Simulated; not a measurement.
At25+, 60 electrons, occupied as [Ar] 3d10 4s2 4p5.75 4d10 4f14 5f0.25 (fractional occupations, a model configuration). Calculated with a radial shooting solver on a logarithmic mesh with Libxc functionals: Dirac Kohn-Sham, PBE, spin-unpolarised, spherical densities, point nucleus; open shells fill j = l - 1/2 first.

Normalised radial functions P(r) = r R(r) (large component), r in bohr:

r	4f5/2	5f7/2
0.002272	0.0000	0.0000
0.002982	0.0000	0.0000
0.003914	0.0000	0.0000
0.005097	0.0000	0.0000
0.00669	0.0001	0.0000
0.008781	0.0002	0.0001
0.01153	0.0005	0.0002
0.01501	0.0011	0.0006
0.0197	0.0029	0.0015
0.02586	0.0074	0.0040
0.03367	0.0177	0.0098
0.0442	0.0417	0.0235
0.05801	0.0936	0.0536
0.07554	0.1928	0.1115
0.09915	0.3757	0.2179
0.1301	0.6637	0.3824
0.1695	1.0301	0.5795
0.2224	1.4115	0.7461
0.292	1.6441	0.7419
0.3802	1.5937	0.4494
0.499	1.2485	-0.1560
0.655	0.7528	-0.8505
0.8529	0.3324	-1.2171
1.119	0.0909	-1.0124
1.469	0.0133	-0.4806
1.913	0.0009	-0.1224
2.511	0.0000	-0.0129

4f5/2: eigenvalue -826.33 eV, 0 radial nodes, <r> = 0.393 bohr, 90 % of the charge inside 0.608 bohr. 5f7/2 (empty): eigenvalue -455.70 eV, 1 radial node at r = 0.469 bohr, <r> = 0.904 bohr, 90 % of the charge inside 1.30 bohr.

Run time: the run behind this took 0.2 s on one thread of Arm Neoverse N1. The host was shared with other jobs, which can slow a run.
